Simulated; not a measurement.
Relaxation of AlF2Cl (start shape: T-shaped, trans Cl/F). Method: B3LYP (VWN5)/def2-TZVP, restricted as run.

Input:
```yaml
crystal:
  periodic: [false, false, false]
  atoms:
    - { symbol: Al, position_ang: [-0.4669, 0.0, -0.118] }
    - { symbol: Cl, position_ang: [-0.4669, 0.0, 2.2218] }
    - { symbol: F, position_ang: [-0.4669, 0.0, -1.9857] }
    - { symbol: F, position_ang: [1.4008, 0.0, -0.118] }
basis:
  gaussian: { orbitals: def2-TZVP }
hamiltonian:
  xc: b3lyp5
magnetization:
  spin_polarized: false
relax:
  f_tol: 0.004
  max_steps: 150
  escape_saddle: false
```

Output:

```
[...]
integrals: 0.05 GiB planned
834 factors; their error is unknown
mean field: 0.45 GiB planned
mean field evaluation 1: about -24549.3567 eV, gradient 6.0e1 eV
mean field evaluation 2: about -24466.2065 eV, gradient 2.0e2 eV
mean field evaluation 4: about -24555.2854 eV, gradient 1.1e1 eV
mean field evaluation 8: about -24555.4869 eV, gradient 7.2e-2 eV
mean field evaluation 16: about -24555.5443 eV, gradient 2.4e-5 eV
mean field -24555.54429146 eV, -902.3996083654 hartree, gradient 2.4e-5 eV, S^2 0.000000; 0 other end points of the search recorded, 0 dependent functions left out
the calculation of the forces begins
reference -24555.54450841 eV, -902.3996163382 hartree; 24, 24 occupied and 112, 112 virtual orbitals, 834 factors
relax step   1: F+E_penalty+E_count = -24555.54429146 eV  Δ(F+E_penalty+E_count) = +0.000e0 eV  max|allowed force component| = 5.851e0 eV/Å  Δτ_max = 0.0000 Å  (31 SCF iters, accepted)
these checks for a lower state are left out or cut short: starts, cluster_reference, orbital_swaps, neighbouring_geometries, increment
integrals: 0.05 GiB planned
834 factors; their error is unknown
mean field: 0.45 GiB planned
mean field -24557.14109893 eV, -902.4582899575 hartree, gradient 2.7e-5 eV, S^2 0.000000; 0 other end points of the search recorded, 0 dependent functions left out
the calculation of the forces begins
reference -24557.14131731 eV, -902.4582979830 hartree; 24, 24 occupied and 112, 112 virtual orbitals, 834 factors
relax step   2: F+E_penalty+E_count = -24557.14109893 eV  Δ(F+E_penalty+E_count) = -1.597e0 eV  max|allowed force component| = 3.518e0 eV/Å  Δτ_max = 0.1947 Å  (36 SCF iters, accepted)
these checks for a lower state are left out or cut short: starts, cluster_reference, orbital_swaps, neighbouring_geometries, increment
integrals: 0.05 GiB planned
834 factors; their error is unknown
mean field: 0.46 GiB planned
mean field evaluation 32: about -24558.1258 eV, gradient 1.3e-5 eV
mean field -24558.12583868 eV, -902.4944784758 hartree, gradient 2.0e-5 eV, S^2 0.000000; 0 other end points of the search recorded, 0 dependent functions left out
the calculation of the forces begins
reference -24558.12605651 eV, -902.4944864811 hartree; 24, 24 occupied and 112, 112 virtual orbitals, 834 factors
relax step   3: F+E_penalty+E_count = -24558.12583868 eV  Δ(F+E_penalty+E_count) = -9.847e-1 eV  max|allowed force component| = 1.358e0 eV/Å  Δτ_max = 0.1976 Å  (36 SCF iters, accepted)
these checks for a lower state are left out or cut short: starts, cluster_reference, orbital_swaps, neighbouring_geometries, increment
integrals: 0.05 GiB planned
834 factors; their error is unknown
mean field: 0.46 GiB planned
mean field -24558.43662742 eV, -902.5058997514 hartree, gradient 2.2e-5 eV, S^2 0.000000; 0 other end points of the search recorded, 0 dependent functions left out
the calculation of the forces begins
reference -24558.43684690 eV, -902.5059078173 hartree; 24, 24 occupied and 112, 112 virtual orbitals, 834 factors
relax step   4: F+E_penalty+E_count = -24558.43662742 eV  Δ(F+E_penalty+E_count) = -3.108e-1 eV  max|allowed force component| = 6.738e-1 eV/Å  Δτ_max = 0.1677 Å  (35 SCF iters, accepted)
these checks for a lower state are left out or cut short: starts, cluster_reference, orbital_swaps, neighbouring_geometries, increment
integrals: 0.05 GiB planned
834 factors; their error is unknown
mean field: 0.46 GiB planned
mean field -24558.49491178 eV, -902.5080416623 hartree, gradient 2.5e-5 eV, S^2 0.000000; 0 other end points of the search recorded, 0 dependent functions left out
the calculation of the forces begins
reference -24558.49513187 eV, -902.5080497502 hartree; 24, 24 occupied and 112, 112 virtual orbitals, 834 factors
relax step   5: F+E_penalty+E_count = -24558.49491178 eV  Δ(F+E_penalty+E_count) = -5.828e-2 eV  max|allowed force component| = 3.112e-1 eV/Å  Δτ_max = 0.0994 Å  (30 SCF iters, accepted)
these checks for a lower state are left out or cut short: starts, cluster_reference, orbital_swaps, neighbouring_geometries, increment
integrals: 0.05 GiB planned
834 factors; their error is unknown
mean field: 0.46 GiB planned
mean field -24558.49880867 eV, -902.5081848701 hartree, gradient 2.3e-5 eV, S^2 0.000000; 0 other end points of the search recorded, 0 dependent functions left out
the calculation of the forces begins
reference -24558.49902892 eV, -902.5081929642 hartree; 24, 24 occupied and 112, 112 virtual orbitals, 834 factors
relax step   6: F+E_penalty+E_count = -24558.49880867 eV  Δ(F+E_penalty+E_count) = -3.897e-3 eV  max|allowed force component| = 2.727e-1 eV/Å  Δτ_max = 0.0332 Å  (30 SCF iters, accepted)
these checks for a lower state are left out or cut short: starts, cluster_reference, orbital_swaps, neighbouring_geometries, increment
integrals: 0.05 GiB planned
834 factors; their error is unknown
mean field: 0.46 GiB planned
mean field evaluation 64: about -24558.5004 eV, gradient 8.7e-2 eV
mean field -24558.50037948 eV, -902.5082425963 hartree, gradient 1.7e-5 eV, S^2 0.000000; 0 other end points of the search recorded, 0 dependent functions left out
the calculation of the forces begins
reference -24558.50059957 eV, -902.5082506845 hartree; 24, 24 occupied and 112, 112 virtual orbitals, 834 factors
relax step   7: F+E_penalty+E_count = -24558.50037948 eV  Δ(F+E_penalty+E_count) = -1.571e-3 eV  max|allowed force component| = 1.233e-2 eV/Å  Δτ_max = 0.0084 Å  (30 SCF iters, accepted)
these checks for a lower state are left out or cut short: starts, cluster_reference, orbital_swaps, neighbouring_geometries, increment
integrals: 0.05 GiB planned
834 factors; their error is unknown
mean field: 0.46 GiB planned
mean field -24558.50038548 eV, -902.5082428171 hartree, gradient 3.3e-5 eV, S^2 0.000000; 0 other end points of the search recorded, 0 dependent functions left out
the calculation of the forces begins
reference -24558.50060556 eV, -902.5082509046 hartree; 24, 24 occupied and 112, 112 virtual orbitals, 834 factors
relax step   8: F+E_penalty+E_count = -24558.50038548 eV  Δ(F+E_penalty+E_count) = -6.008e-6 eV  max|allowed force component| = 3.428e-3 eV/Å  Δτ_max = 0.0010 Å  (21 SCF iters, accepted)
integrals: 0.05 GiB planned
834 factors; their error is unknown
mean field: 0.46 GiB planned
mean field -24558.50038548 eV, -902.5082428171 hartree, gradient 3.3e-5 eV, S^2 0.000000; 1 other end points of the search recorded, 0 dependent functions left out
the calculation of the forces begins
reference -24558.50060556 eV, -902.5082509046 hartree; 24, 24 occupied and 112, 112 virtual orbitals, 834 factors
Total energy: -24558.50060556 eV, -902.5082509046 hartree
Atom 0 at     0.044288     0.000000    -0.090474 Å, force     0.000674     0.000000    -0.000271 eV/Å
Atom 1 at    -0.865474    -0.000000     1.768559 Å, force    -0.001663    -0.000000     0.003428 eV/Å
Atom 2 at    -0.854536    -0.000000    -1.458199 Å, force    -0.001597    -0.000000    -0.002778 eV/Å
Atom 3 at     1.675821    -0.000000    -0.219785 Å, force     0.002586    -0.000000    -0.000380 eV/Å
Dipole moment:    -0.046205    -0.000000     0.094307 e Å
```

Vibrations at the relaxed geometry, end of the output:

```
these checks for a lower state are left out or cut short: stability, starts, cluster_reference, orbital_swaps, neighbouring_geometries, increment
integrals: 0.05 GiB planned
834 factors; their error is unknown
mean field: 0.46 GiB planned
mean field -24558.50037152 eV, -902.5082423039 hartree, gradient 1.2e-6 eV, S^2 0.000000; 0 other end points of the search recorded, 0 dependent functions left out
the calculation of the forces begins
reference -24558.50059137 eV, -902.5082503832 hartree; 24, 24 occupied and 112, 112 virtual orbitals, 834 factors
Total energy: -24558.50059489 eV, -902.5082505125 hartree
Atom 0 at     0.044288     0.000000    -0.090474 Å, force     0.000897    -0.000000    -0.000429 eV/Å
Atom 1 at    -0.865473     0.000000     1.768559 Å, force    -0.001760     0.000000     0.003394 eV/Å
Atom 2 at    -0.854536     0.000000    -1.458200 Å, force    -0.001736     0.000000    -0.002645 eV/Å
Atom 3 at     1.675821     0.000000    -0.219785 Å, force     0.002599     0.000000    -0.000320 eV/Å
Dipole moment:    -0.046204    -0.000000     0.094309 e Å
Vibrations: 184.81 234.10 262.55 501.79 822.94 940.01 cm⁻¹, zero-point energy 0.182642 eV
```

Outcome: the intended bonds are there, in a shape that is trigonal planar; minimum. Bonds are judged by distance (1.2 times the sum of covalent radii, 1.32 for bridging hydrogen, 1.5 where pieces are held stiffly; atoms across a flat four-ring of two O, N, S or halogen bridges, and doubly bridged s-block atoms, are not joined).
